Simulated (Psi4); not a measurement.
HO$_{3}$W, as WO$_{2}$(OH), doublet, geometry from GFN2-xTB (planar, C2v, with a linear W–O–H unit; not shown to be a minimum, and the dipole moment depends on this shape) (the multiplicity is a formal guess) (core potentials on W).

The Psi4 input:
```
memory 2 GB

molecule {
0 2
W     0.01456069   -0.01714219    0.01285306
O     1.58355816   -0.43195623   -0.47574771
O    -0.52698380   -0.81194065    1.40841009
O    -0.99842751    1.17544104   -0.88133481
H    -1.54266621    1.81616908   -1.36174677
}

set {
  basis def2-tzvpd
  reference uks
}

energy('pbe0')
print_variables()
```

Q: What does this run give for the dipole moment, <S^2>, total energy?

A: 
dipole moment: 4.84 D
<S^2>: 0.760
total energy: -293.3277 Eh

These values belong to the state on which the SCF converged, which isn't shown to be the lowest.
